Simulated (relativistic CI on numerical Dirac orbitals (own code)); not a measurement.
**Energy levels of Lr XXXIII**

Calculated at this level of theory: Dirac-Coulomb-Breit CI, separate exchange-only KLI orbitals for each configuration, model QED (radiative potential, 1s self-energy scaled to tabulated hydrogen-like ionisation energies), unscaled Slater integrals (own radial code, finite nucleus).

CI space (outside the closed core [Kr] 4d10 4f14): 5s2.5p6.5d3, 5s2.5p6.5d2.5f, 5s2.5p5.5d4, 5s2.5p6.5d2.5g, 5s2.5p6.5d2.6s, 5s2.5p5.5d3.5f, 5s.5p6.5d4, 5s2.5p6.5d.5f.6s, 5s2.5p6.5d2.6p, 5s2.5p5.5d3.5g, 5s.5p6.5d3.5f, 5s2.5p6.5d.6s.6p, 5s2.5p6.5d2.6d, 5s2.5p6.5d.5f.5g, 5s2.5p5.5d3.6s, 5s.5p6.5d3.5g, 5s2.5p6.5d2.6f, 5s2.5p6.5d.5g.6p, 5s2.5p6.5d2.7s, 5s2.5p6.5d2.7p, 5s2.5p6.5d2.6g, 5s.5p6.5d2.5f.6s, 5s2.5p6.5d2.7d, 5s2.5p6.5d.5f2, 5s2.5p6.5f3, 5s2.5p6.5f2.5g, 5s2.5p6.5f2.6s, 5s2.5p5.5d.5f3, 5s2.5p6.5d.6s2, 5s2.5p6.5f.6s2, 5s2.5p6.5g.6s2, 5s2.5p5.5d.5f.6s2, 5s2.5p6.5d.6p2, 5s2.5p6.5f.6p2, 5s2.5p6.5g.6p2, 5s2.5p6.6s.6p2, 5s2.5p5.5d.5f.6p2. Double excitations out of closed p, d and f shells are left out; levels of such configurations are missing from the list, as are those of other unlisted configurations, and high levels can miss mixing partners. These lack a partner that the ground configuration has and come out too high: 5s2.5p6.5d2.6p, 5s2.5p5.5d3.5g, 5s.5p6.5d3.5f, 5s2.5p6.5d2.6d, 5s2.5p5.5d3.6s.

The lowest level is 5s2.5p6.5d3 4F_3/2, with 43 % of that term; Hund's rules for 5s2.5p6.5d3 give 4F with J = 3/2, in agreement.

| No. | Configuration | Term | J | E (eV) | % | Next component (%) | Landé g |
| --- | --- | --- | --- | --- | --- | --- | --- |
| 1 | 5s2.5p6.5d3 | 4F | 3/2 | 0.000 | 43 | 39 2D | 0.733 |
| 2 | 5s2.5p6.5d3 | 4F | 5/2 | 20.785 | 81 | 17 2D | 1.060 |
| 3 | 5s2.5p6.5d3 | 4P | 3/2 | 22.400 | 38 | 32 4F | 1.176 |
| 4 | 5s2.5p6.5d3 | 2G | 7/2 | 23.865 | 49 | 30 4F | 1.042 |
| 5 | 5s2.5p6.5d3 | 2H | 9/2 | 23.868 | 47 | 41 2G | 1.036 |
| 6 | 5s2.5p6.5d3 | 4P | 1/2 | 24.018 | 57 | 42 2P | 1.813 |
| 7 | 5s2.5p6.5d3 | 2D | 5/2 | 30.726 | 45 | 30 4P | 1.236 |
| 8 | 5s2.5p6.5d3 | 4F | 7/2 | 44.285 | 68 | 29 2G | 1.132 |
| 9 | 5s2.5p6.5d3 | 4F | 9/2 | 45.756 | 49 | 40 2H | 1.137 |
| 10 | 5s2.5p6.5d3 | 4P | 3/2 | 47.051 | 40 | 37 2D | 1.117 |
| 11 | 5s2.5p6.5d3 | 2P | 1/2 | 47.900 | 57 | 42 4P | 1.518 |
| 12 | 5s2.5p6.5d3 | 4P | 5/2 | 48.052 | 44 | 32 2D | 1.313 |
| 13 | 5s2.5p6.5d3 | 2H | 11/2 | 48.506 | 99 | 1 5s2.5p5.5d3.5f 2H | 1.088 |
| 14 | 5s2.5p6.5d3 | 2D | 5/2 | 50.810 | 45 | 41 2F | 1.088 |
| 15 | 5s2.5p6.5d3 | 2F | 7/2 | 50.935 | 76 | 21 2G | 1.088 |
| 16 | 5s2.5p6.5d3 | 2D | 3/2 | 57.053 | 81 | 14 2P | 0.871 |
| 17 | 5s2.5p6.5d3 | 2G | 9/2 | 69.255 | 49 | 39 4F | 1.171 |
| 18 | 5s2.5p6.5d3 | 2P | 3/2 | 73.042 | 42 | 40 2D | 1.153 |
| 19 | 5s2.5p6.5d3 | 2D | 5/2 | 76.336 | 59 | 21 2F | 1.175 |
| 20 | 5p5.5d4(3P) | 4P° | 3/2 | 137.585 | 21 | 19 4D° | 1.448 |
| 21 | 5p5.5d4(5D) | 6D° | 5/2 | 155.786 | 27 | 25 4D° | 1.499 |
| 22 | 5p5.5d4(5D) | 4P° | 1/2 | 158.743 | 28 | 22 2P° | 1.763 |
| 23 | 5p5.5d4(3P) | 4D° | 7/2 | 158.852 | 23 | 19 2F° | 1.291 |
| 24 | 5p5.5d4(3F) | 4F° | 9/2 | 159.170 | 29 | 21 4G° | 1.219 |
| 25 | 5p5.5d4(3P) | 2D° | 3/2 | 159.394 | 26 | 23 4F° | 1.285 |
| 26 | 5p5.5d4(3F) | 4G° | 11/2 | 161.259 | 32 | 27 2H° | 1.161 |
| 27 | 5p5.5d4(1G) | 2G° | 7/2 | 161.542 | 23 | 20 2F° | 1.076 |
| 28 | 5p5.5d4(3G) | 4F° | 5/2 | 163.212 | 25 | 21 2F° | 1.051 |
| 29 | 5p5.5d4(3F) | 4D° | 3/2 | 164.077 | 23 | 18 4P° | 1.427 |
| 30 | 5p5.5d4(3F) | 4D° | 5/2 | 165.422 | 25 | 18 4F° | 1.254 |
| 31 | 5p5.5d4(3F) | 2G° | 9/2 | 166.802 | 30 | 21 4F° | 1.132 |
| 32 | 5p5.5d4(3F) | 4F° | 7/2 | 167.553 | 25 | 22 2F° | 1.148 |
| 33 | 5p5.5d4(3H) | 4G° | 5/2 | 169.960 | 32 | 29 2F° | 0.823 |
| 34 | 5p5.5d4(5D) | 4D° | 1/2 | 173.529 | 32 | 26 2P° | 0.766 |
| 35 | 5p5.5d4(1F) | 2D° | 3/2 | 173.707 | 31 | 25 4F° | 0.820 |
| 36 | 5p5.5d4(5D) | 6D° | 7/2 | 177.936 | 30 | 16 4D° | 1.359 |
| 37 | 5p5.5d4(5D) | 6D° | 9/2 | 178.274 | 31 | 15 4H° | 1.264 |
| 38 | 5p5.5d4(5D) | 6D° | 3/2 | 179.668 | 22 | 18 2P° | 1.468 |
| 39 | 5p5.5d4(5D) | 4P° | 1/2 | 179.974 | 31 | 30 4D° | 1.501 |
| 40 | 5p5.5d4(3F) | 4G° | 11/2 | 180.539 | 31 | 24 4H° | 1.202 |
| 41 | 5p5.5d4(3G) | 4F° | 5/2 | 181.403 | 25 | 21 6P° | 1.313 |
| 42 | 5p5.5d4(3D) | 4D° | 7/2 | 181.744 | 30 | 19 4F° | 1.141 |
| 43 | 5p5.5d4(3G) | 4H° | 13/2 | 182.487 | 46 | 44 4I° | 1.157 |
| 44 | 5p5.5d4(3F) | 4D° | 5/2 | 182.648 | 38 | 14 4P° | 1.294 |
| 45 | 5p5.5d4(3G) | 4F° | 7/2 | 183.208 | 27 | 25 4G° | 1.188 |

Energies count from the lowest computed level; ° marks odd parity. Percentages are summed over parent terms; the parents shown are those of the largest component, closed shells are left out there.

The mean weight of the leading LS term, summed over parents, in these 45 levels is 40 %, and that of the leading jj configuration (from the same eigenvectors) 95 %, so jj coupling describes them better and the LS labels are nominal.

At this charge energies of transitions that change n are usually good to better than 1 %, and those within a shell (Δn = 0) to a few per cent. Terms inside the open d or f shell come out 10 to 20 % too wide with unscaled integrals.

LS names give the leading component of a level, which can be under half, so a name can repeat, a term be missing and a line seem to break the LS rules.

Timing: the calculation behind this took 15 s on one thread of Arm Neoverse V1. The host was shared with other jobs, which can slow a run.
